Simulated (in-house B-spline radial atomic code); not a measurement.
Results of a calculation; reference values are marked as such.
**Extrapolating the RPA correlation energy in partial waves: the radon ion Rn³⁺**

All-electron RPA on PBE orbitals from a B-spline radial code for spherical atoms, scalar-relativistic (spin-free one-electron X2C), finite nucleus, configuration [Xe] 4f14 5d10 6s2 6p3, highest spin. Without the two-electron picture change, the correlation of inner shells comes somewhat too large for so heavy an element. Spin-orbit coupling, left out, splits p levels strongly here. With empty states up to angular momentum L the sums are:

```tsv
L	E_c(L) (hartree)
5	-6.455324
6	-6.873724
7	-7.101156
```

For large l each further wave adds A/(l + 1/2)⁴, because the basis must build the cusp where two electrons meet.

**Question.** Estimate the limit from L = 6 and L = 7.

**Answer.** Wave 7 adds -0.227432, against a sum of (l + 1/2)⁻⁴ of 3.16049e-04, so A = -719.61. The sum over l > 7 is ζ(4, 8.5) = 6.4602e-04, close to 1/(3 × 8³) = 6.5104e-04. The tail is -0.464884 and the limit -7.56604 hartree.

**Question.** How good is the estimate?

**Answer.** A run to L = 11 sums to -7.38544 and extrapolates to -7.48802 hartree, 10.95 millihartree from the run before, so it has not settled and is itself too deep. The estimate differs from that by -78.02 millihartree, while the bare sum at L = 7 misses 386.9 millihartree (5.2 %).

Run times: 7 timed runs behind this took 6.8 to 13 s of wall time each (median 9.2 s), on one thread (processor not recorded).
